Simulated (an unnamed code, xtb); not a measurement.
**Two structures of C5H8AlN**

Structure I: a singlet given by its coordinates. Structure II: `C=C[CH2][Al]([CH3])[C]#N`, a singlet. Both are isolated molecules in the gas phase, relaxed with r2SCAN-D4/def2-SVP; the shapes shown needn't be the lowest conformers.

I (Å):

```xyz
15

C     1.1296   -2.0005    3.3601
C     0.0813   -1.6652    2.5897
C     0.1521   -1.4644    1.1374
C    -0.9883   -1.4510    0.3383
C    -1.3889    1.6031    1.8077
Al   -0.5790    0.5766    0.3693
N    -1.8423   -0.9294   -0.3267
H     2.1199   -2.1854    2.9311
H     1.0235   -2.0935    4.4433
H    -0.8968   -1.4899    3.0549
H     1.0738   -1.7774    0.6269
H     0.3871    1.0202   -0.7972
H    -1.9088    2.4973    1.4238
H    -0.6329    1.9554    2.5301
H    -2.1314    1.0113    2.3681
```

Close contacts (Å): C1–C2 1.34, C2–C3 1.47, C3–C4 1.39, C3–Al6 2.30, C4–Al6 2.07, C4–N7 1.20, C5–Al6 1.94, Al6–N7 2.09, C1–H8 1.10, C1–H9 1.09, C2–H10 1.10, C3–H11 1.10, C5–H13 1.10, C5–H14 1.10, C5–H15 1.10, Al6–H12 1.58.

II (Å):

```xyz
15

C    -1.6727   -2.8762    2.0354
C    -1.4224   -1.6187    2.4311
C    -0.5366   -0.6368    1.7391
C    -3.4659    0.8267    0.4988
C    -0.4429    1.8056   -0.4848
Al   -1.5420    0.6305    0.6278
N     0.2220    2.5043   -1.1428
H    -2.3651   -3.5181    2.5867
H    -1.1843   -3.3081    1.1537
H    -1.9414   -1.2485    3.3277
H     0.1836   -1.1430    1.0673
H     0.0771   -0.0596    2.4571
H    -3.7868    1.8277    0.8373
H    -3.8049    0.7403   -0.5483
H    -4.0122    0.0774    1.0933
```

Question: Estimate which is lower in electronic energy at CCSD(T)/def2-SVP + ΔMP2/def2-TZVPP, and by roughly how much.

Answer: The CCSD(T)/def2-SVP + ΔMP2/def2-TZVPP calculation puts structure II lower, by 19.6 kcal/mol.

Level by level:

```json
{"level": "r2SCAN-D4/def2-SVP", "geometry": "r2SCAN-D4/def2-SVP", "E(II) − E(I) (kcal/mol)": "−11.3", "departure from the last row (kcal/mol)": "+8.3", "job, with rough time for the two": "optimisation, 10 min"}
{"level": "HF/def2-SVP", "geometry": "r2SCAN-D4/def2-SVP", "E(II) − E(I) (kcal/mol)": "−27.3", "departure from the last row (kcal/mol)": "−7.7", "job, with rough time for the two": "part of the CCSD(T) run"}
{"level": "MP2/def2-SVP", "geometry": "r2SCAN-D4/def2-SVP", "E(II) − E(I) (kcal/mol)": "−18.8", "departure from the last row (kcal/mol)": "+0.9", "job, with rough time for the two": "part of the CCSD(T) run"}
{"level": "CCSD(T)/def2-SVP", "geometry": "r2SCAN-D4/def2-SVP", "E(II) − E(I) (kcal/mol)": "−19.4", "departure from the last row (kcal/mol)": "+0.2", "job, with rough time for the two": "single point"}
{"level": "CCSD(T)/def2-SVP + ΔMP2/def2-TZVPP", "geometry": "r2SCAN-D4/def2-SVP", "E(II) − E(I) (kcal/mol)": "−19.6", "departure from the last row (kcal/mol)": "", "job, with rough time for the two": "single point, 3.9 min"}
```

None of the levels shown reverses the order. The largest departure from CCSD(T)/def2-SVP + ΔMP2/def2-TZVPP is that of r2SCAN-D4/def2-SVP, 8.3 kcal/mol. A small imaginary or near-zero mode remains, so no thermal terms are given. Levels run at GFN2-xTB geometries aren't shown. The last row adds to CCSD(T) the change of the MP2 difference between the two basis sets, here −0.2 kcal/mol.

The correlated steps freeze 11 core orbitals. Codes used: unnamed code, xtb 6.7.1; the last row on 2 threads of AMD EPYC (Zen 3) on a shared host.
